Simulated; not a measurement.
Reaction (substitution at a C–C bond): `CC/C=C/[SiH3]` + `BN=CO` → `B/N=C\OCC` + `C=C[SiH3]`

Calculated with an electronic-structure code (gas phase, PBE0-D4/def2-TZVP geometries, no zero-point term in ΔE). CCSD(T)/CBS is the MP2 limit (def2-TZVPP, def2-QZVPP) plus CCSD(T) − MP2 in def2-TZVPP, frozen cores. Double bonds are as drawn, so ΔE can hold a change between cis and trans. DFT in def2-TZVPP. One conformer a species, not always the lowest.

Question: Is it downhill or uphill in electronic energy at CCSD(T)/CBS, and by how much? (Best estimate.)

Answer: the program gave: Uphill: ΔE = +0.61 eV.

Question: What do these levels give: r2SCAN-D4, PBE0-D4, ωB97X-V, HF/def2-TZVPP, SCS-MP2/def2-QZVPP, HF/CBS(def2)? (An estimate is asked.)

Answer: Computed: r2SCAN-D4 0.59, PBE0-D4 0.63, ωB97X-V 0.57, HF/def2-TZVPP 0.51, SCS-MP2/def2-QZVPP 0.61, HF/CBS(def2) 0.51 eV.

Largest T1 diagnostic among the species: 0.015.

In def2-TZVPP, CCSD(T) changes the Hartree–Fock value by +0.08 eV (the triples alone add +0.00 eV) and MP2 changes it by +0.15 eV.

Wall times of runs on species here (8 to 15 atoms): PBE0-D4/def2-TZVPP single point (4 runs), 1.9 to 4.5 s each; CCSD(T)/def2-TZVPP single point (4 runs), 19 s to 20 min each. They ran on 2 to 4 threads of various Arm Neoverse and Intel Xeon processors (where recorded). Some hosts were shared, and the program was a development build.
